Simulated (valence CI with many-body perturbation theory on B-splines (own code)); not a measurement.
# E1 transitions of Md¹⁹⁺

Calculated by valence CI with perturbative core correlation (CI+MBPT): four valence electrons over a frozen Dirac-Fock core [Xe] 4f14 5d10, a basis of 8 s, 8 p, 9 d, 9 f, 6 g, 3 h, 2 i functions for each j, with the one-electron correlation potential Σ1 (screened to all orders), the two-electron term Σ2, the three-electron term Σ3, Breit, model QED; selected single and double excitations, second order for the rest (own B-spline code, finite nucleus).

No measured spectrum was set against this ion. As an estimate, terms of the open shell hold to a few per cent of their energy, and close levels can change places; configurations with another count of f electrons can be misplaced by thousands of cm⁻¹. Core correlation moves these levels by up to 26000 cm⁻¹, and in measured spectra 5 to 20 % of such shifts remained as error; rates that hang on mixing are uncertain with them.

Lines 1 to 50 of 213 in falling wavelength, among levels below 30.890 eV, chosen from the strongest by gf and those to the six lowest levels. Wavelengths and rates use the calculated energies, so an error of 2000 cm⁻¹ moves a line at 1131 Å by 2.3 % and its rate by three times that or more. Electric multipoles are in the length gauge, E1 and E2 with the static RPA response of the core. Weak lines are less certain than strong ones. Lines between different terms over intervals too small for the method are left out, as are lines whose strength nearly cancels. Where a level lies close to another of its J and parity, the split of strength between their lines is uncertain. The highest levels of a list are the least certain.

Levels are named by their leading jj configuration (3d3/2^4 stands for four electrons in 3d with j = 3/2), which in mixed levels can hold well under half, so a name can repeat and another be missing. Letters in brackets count levels of one name in rising energy.

| λ vac (Å) | Upper | Lower | A (s⁻¹) | log gf | Branch % |
| --- | --- | --- | --- | --- | --- |
| 1131 | (5f5/2^3 6s) J=2 [b] | (5f5/2 6s^2 6p1/2) J=2 | 1.83e+05 | -3.76 | 15.6 |
| 1077 | (5f5/2^3 6s) J=3 | (5f5/2 6s^2 6p1/2) J=2 | 1.64e+05 | -3.70 | 3.1 |
| 997.8 | (5f5/2^3 6s) J=2 [b] | (5f5/2 6s^2 6p1/2) J=3 | 4.53e+05 | -3.47 | 38.6 |
| 955.2 | (5f5/2^3 6s) J=3 | (5f5/2 6s^2 6p1/2) J=3 | 3.58e+05 | -3.47 | 6.8 |
| 927.2 | (5f5/2^2 5f7/2 6s) J=4 [a] | (5f5/2 6s^2 6p1/2) J=3 | 1.19e+05 | -3.86 | 2.2 |
| 926.1 | (5f5/2^2 5f7/2 6s) J=4 [d] | (5f7/2 6s^2 6p1/2) J=3 | 1.33e+05 | -3.81 | 0.2 |
| 915.7 | (5f5/2^2 6s 6p1/2) J=4 | (5f7/2 6s^2 6p1/2) J=4 | 2.66e+05 | -3.52 | 0.1 |
| 903.6 | (5f5/2 5f7/2^2 6s) J=4 [b] | (5f7/2 6s^2 6p1/2) J=4 | 2.37e+05 | -3.58 | 0.7 |
| 900.8 | (5f5/2^2 5f7/2 6s) J=1 [c] | (5f7/2^2 6s^2) J=0 | 9.87e+05 | -3.44 | 1.8 |
| 878.1 | (5f5/2^2 6s 6p1/2) J=4 | (5f7/2 6s^2 6p1/2) J=3 | 2.61e+05 | -3.57 | 0.1 |
| 871.4 | (5f5/2^2 5f7/2 6s) J=3 [c] | (5f5/2 6s^2 6p1/2) J=2 | 2.25e+05 | -3.75 | 1.9 |
| 845.5 | (5f5/2^2 5f7/2 6s) J=2 [a] | (5f7/2^2 6s^2) J=2 | 2.89e+05 | -3.81 | 3.8 |
| 814.7 | (5f5/2 5f7/2^2 6s) J=2 [c] | (5f7/2 6s^2 6p1/2) J=3 | 4.74e+05 | -3.63 | 0.7 |
| 814.5 | (5f5/2^2 5f7/2 6s) J=3 [b] | (5f5/2 6s^2 6p1/2) J=3 | 8.38e+05 | -3.23 | 7.8 |
| 810.2 | (5f5/2 5f7/2^2 6s) J=1 [a] | (5f7/2^2 6s^2) J=0 | 4.58e+05 | -3.87 | 1.5 |
| 798.4 | (5f5/2^3 6s) J=2 [a] | (5f5/2 5f7/2 6s^2) J=1 | 1.18e+06 | -3.25 | 8.7 |
| 795.5 | (5f5/2^3 6s) J=4 | (5f5/2 5f7/2 6s^2) J=3 | 8.70e+03 | -5.13 | 0.5 |
| 793.6 | (5f5/2^2 5f7/2 6s) J=1 [c] | (5f5/2 6s^2 6p1/2) J=2 | 1.15e+06 | -3.49 | 2.1 |
| 793.5 | (5f5/2 5f7/2^2 6s) J=2 [a] | (5f5/2 6s^2 6p1/2) J=2 | 6.62e+05 | -3.51 | 6.8 |
| 793.1 | (5f5/2^3 6s) J=4 | (5f5/2 5f7/2 6s^2) J=4 | 2.11e+05 | -3.75 | 13.1 |
| 765.3 | (5f5/2^2 5f7/2 6s) J=2 [b] | (5f7/2^2 6s^2) J=2 | 4.30e+05 | -3.72 | 2.5 |
| 760.8 | (5f5/2 5f7/2^2 6s) J=1 [b] | (5f7/2^2 6s^2) J=0 | 1.91e+06 | -3.30 | 4.3 |
| 760.4 | (5f5/2^2 5f7/2 6s) J=7 [a] | (5f7/2^2 6s^2) J=6 | 4.07e+05 | -3.28 | 69.2 |
| 756.6 | (5f5/2^3 6s) J=4 | (5f5/2 5f7/2 6s^2) J=5 | 8.66e+02 | -6.17 | 0.1 |
| 750.7 | (5f5/2^3 6s) J=2 [a] | (5f5/2 5f7/2 6s^2) J=2 | 8.72e+05 | -3.43 | 6.4 |
| 742.1 | (5f5/2^3 6s) J=5 | (5f5/2 5f7/2 6s^2) J=4 | 8.75e+05 | -3.10 | 37.7 |
| 740.5 | (5f5/2 5f7/2^2 6s) J=2 [b] | (5f5/2 6s^2 6p1/2) J=2 | 1.00e+06 | -3.39 | 3.6 |
| 734.5 | (5f5/2^2 5f7/2 6s) J=3 [d] | (5f5/2 6s^2 6p1/2) J=3 | 5.68e+05 | -3.49 | 4.5 |
| 731.1 | (5f5/2^2 5f7/2 6s) J=3 [c] | (5f7/2^2 6s^2) J=2 | 1.42e+06 | -3.10 | 11.9 |
| 727.4 | (5f5/2^2 5f7/2 6s) J=3 [a] | (5f7/2^2 6s^2) J=4 | 2.51e+05 | -3.86 | 4.9 |
| 725.5 | (5f5/2 5f7/2^2 6s) J=2 [a] | (5f5/2 6s^2 6p1/2) J=3 | 5.29e+05 | -3.68 | 5.5 |
| 723.1 | (5f5/2^3 6s) J=1 | (5f5/2^2 6s^2) J=0 | 2.97e+05 | -4.16 | 1.7 |
| 714.1 | (5f5/2^2 5f7/2 6s) J=2 [c] | (5f7/2^2 6s^2) J=2 | 4.90e+05 | -3.73 | 3.7 |
| 713.1 | (5f5/2^2 5f7/2 6s) J=6 [a] | (5f5/2 5f7/2 6s^2) J=6 | 2.49e+05 | -3.61 | 32.0 |
| 712.6 | (5f5/2^2 5f7/2 6s) J=2 [a] | (5f5/2 5f7/2 6s^2) J=1 | 1.80e+06 | -3.16 | 23.6 |
| 712.1 | (5f5/2^2 5f7/2 6s) J=5 [b] | (5f7/2^2 6s^2) J=4 | 1.55e+06 | -2.89 | 27.6 |
| 710.0 | (5f5/2^3 6s) J=5 | (5f5/2 5f7/2 6s^2) J=5 | 5.67e+05 | -3.33 | 24.4 |
| 701.8 | (5f5/2^2 5f7/2 6s) J=6 [b] | (5f7/2^2 6s^2) J=6 | 1.13e+06 | -2.97 | 32.7 |
| 690.0 | (5f5/2^3 6s) J=3 | (5f5/2 5f7/2 6s^2) J=2 | 1.19e+06 | -3.23 | 22.6 |
| 683.2 | (5f5/2^2 5f7/2 6s) J=3 [d] | (5f7/2^2 6s^2) J=2 | 6.71e+05 | -3.48 | 5.3 |
| 681.0 | (5f5/2 5f7/2^2 6s) J=2 [b] | (5f5/2 6s^2 6p1/2) J=3 | 8.44e+05 | -3.53 | 3.0 |
| 679.9 | (5f5/2^2 6s 6p1/2) J=4 | (5f5/2 6s^2 6p1/2) J=3 | 1.11e+06 | -3.16 | 0.3 |
| 674.4 | (5f5/2^2 5f7/2 6s) J=2 [a] | (5f5/2 5f7/2 6s^2) J=2 | 3.51e+06 | -2.92 | 46.0 |
| 667.7 | (5f5/2^3 6s) J=2 [a] | (5f5/2 5f7/2 6s^2) J=3 | 1.04e+06 | -3.46 | 7.6 |
| 661.5 | (5f5/2^2 5f7/2 6s) J=1 [a] | (5f5/2 5f7/2 6s^2) J=1 | 2.71e+06 | -3.27 | 12.8 |
| 658.9 | (5f5/2^2 5f7/2 6s) J=6 [c] | (5f7/2^2 6s^2) J=6 | 4.74e+05 | -3.40 | 2.4 |
| 654.8 | (5f5/2^2 5f7/2 6s) J=2 [b] | (5f5/2 5f7/2 6s^2) J=1 | 1.40e+06 | -3.35 | 8.1 |
| 652.0 | (5f5/2^2 5f7/2 6s) J=7 [a] | (5f5/2 5f7/2 6s^2) J=6 | 1.81e+05 | -3.76 | 30.8 |
| 645.9 | (5f5/2^2 5f7/2 6s) J=5 [c] | (5f7/2^2 6s^2) J=4 | 2.96e+05 | -3.69 | 1.9 |
| 642.8 | (5f5/2 5f7/2^2 6s) J=3 [a] | (5f7/2^2 6s^2) J=2 | 4.84e+06 | -2.68 | 19.1 |

**Question.** How does gf follow from A for the line at 814.5 Å?

**Answer.** gf = 1.4992 × (2J+1)_upper × A / σ², with σ = 122775 cm⁻¹ and 2J+1 = 7: gf = 0.000584.

The calculation behind this needed 7.3 min of wall time on one thread of Arm Neoverse V1. The host was shared with other jobs.
